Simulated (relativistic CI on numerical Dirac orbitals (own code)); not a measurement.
Calculated at this level of theory: Dirac-Coulomb-Breit CI, separate exchange-only KLI orbitals for each configuration, model QED (radiative potential, 1s self-energy scaled to tabulated hydrogen-like ionisation energies), unscaled Slater integrals (own radial code, finite nucleus).

The strongest absorption lines from the ground level of an ion, among the configurations computed and to levels below about 420 eV (vacuum wavelength in nm, gf): 4.0227 (0.53), 4.0925 (2.1), 5.8120 (3.1), 5.8122 (4.3), 5.8124 (7.2), 7.3921 (1.2), 8.7153 (5.4), 8.8845 (2.7).

Task: Which ion is it?
A. Cm³¹⁺
B. Es³²⁺
C. Cm²⁹⁺
D. Cm²⁷⁺

Result: C. Cm²⁹⁺ has 67 electrons and the ground level 4f14 5s2 5p5 2P°_3/2; the strongest line goes to 4f14 5s2 5p4 5d 2D_5/2. The pattern of lines fixes the number of electrons, and along that sequence the line energies rise steadily with the charge (about as its square where n changes within one kind of shell, about linearly where n is kept but much faster in heavy ions where fine structure, which grows about as Z⁴, sets the gap, and irregularly where shells cross), which fixes Z. Configurations outside the model, such as inner-shell arrays, can give stronger lines. At this charge energies of transitions that change n are usually good to better than 1 %, and those within a shell (Δn = 0) to a few per cent.

LS names give the leading component of a level, which can be under half, so a name can repeat, a term be missing and a line seem to break the LS rules.

Run time: the run behind this took 0.83 s of wall time on one thread of Intel Xeon 6975P-C (Granite Rapids). The host was shared with other jobs.
